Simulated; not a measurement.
Am79+, configuration [Ne] 3s2 3p4 (the NIST ground configuration). Method: scalar-relativistic Kohn-Sham, PBEsol, spin-polarised, spherical densities, finite nucleus; open shells are filled with parallel spins first (spin-orbit coupling, left out, can overturn this in heavy ions); Fermi nuclear charge, rms radius 5.9048 fm; computed with a radial shooting solver on a logarithmic mesh with Libxc functionals.

Unscreened Slater integrals over Kohn-Sham orbitals (cm^-1). They are taken over the spin-up orbitals. Empty in this configuration: 3d.

integral,value
"F0(3p,3p)",1465900
"F2(3p,3p)",727380
"F0(3p,3s)",1473800
"G1(3p,3s)",957510
"F0(3p,2p)",1942700
"F2(3p,2p)",506090
"G0(3p,2p)",206180
"G2(3p,2p)",228260
"F0(3p,3d)",1531000
"F2(3p,3d)",732570
"G1(3p,3d)",769160
"G3(3p,3d)",519780
"F0(3s,3s)",1485500
"F0(3s,2p)",1935400
"G1(3s,2p)",208780
"F0(3s,3d)",1544800
"G2(3s,3d)",633040
"F0(2p,2p)",3945600
"F2(2p,2p)",1851700
"F0(2p,3d)",2076000
"F2(2p,3d)",642690
"G1(2p,3d)",614850
"G3(2p,3d)",354210
"F0(3d,3d)",1648900
"F2(3d,3d)",857030
"F4(3d,3d)",555650

Derived for the open shells (J is the average intra-shell exchange parameter used in DFT+U). 3p: J = F2/5 = 145500 cm^-1.

Cost: the run behind this needed 0.12 s of wall time on one thread (processor not recorded).
